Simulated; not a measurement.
Program: an electronic-structure code.

Input:

```yaml
crystal:
  periodic: [false, false, false]
  atoms:
    - { symbol: Ge, position_ang: [0.274146, -0.01866, 0.100184] }
    - { symbol: F, position_ang: [0.318555, 0.01829, 1.832604] }
    - { symbol: H, position_ang: [1.720562, 0.069191, -0.38982] }
    - { symbol: Cl, position_ang: [-0.784345, 1.734657, -0.53149] }
    - { symbol: H, position_ang: [-0.528518, -1.256778, -0.303478] }
basis:
  gaussian: { orbitals: def2-SVP }
hamiltonian:
  xc: pbe0
  dispersion: d4
neb:
  order_check: false
  images: 2
  f_tol: 0.05
  max_iterations: 8
  climbing: true
  final_atoms:
    - { symbol: Ge, position_ang: [0.30650022, -0.62232114, -0.86378988] }
    - { symbol: F, position_ang: [1.19833288, -0.02204741, 1.16393061] }
    - { symbol: H, position_ang: [0.77951899, 0.82140091, 1.03199625] }
    - { symbol: Cl, position_ang: [-0.34783447, 1.55187912, -0.59576606] }
    - { symbol: H, position_ang: [-0.93611762, -1.18221147, -0.02837092] }
  initial_path: idpp
  optimiser: quickmin
```

Command:

```bash
$ dft run input.yaml --threads 1 --pin off --max-ram 2048MiB --backend cpu --events-out ev --progress --plain --runs-dir out
```

**Question.** Does this input run?

**Answer.** The input was rejected before any iteration.

```
Error: YAML parse error: error: line 27 column 14: unknown variant `quickmin`, expected one of quadratic_models, fire, lbfgs
  --> <input>:27:14
   |
25 |     - { symbol: H, position_ang: [-0.93611762, -1.18221147, -0.02837092] }
26 |   initial_path: idpp
27 |   optimiser: quickmin
   |              ^ unknown variant `quickmin`, expected one of quadratic_models, fire, lbfgs
```

The PBE0-D4/def2-SVP path search behind this (5 atoms in its input) lasted 0.02 s of wall time on one thread of Arm Neoverse V1. The host was shared, and the program was a development build.
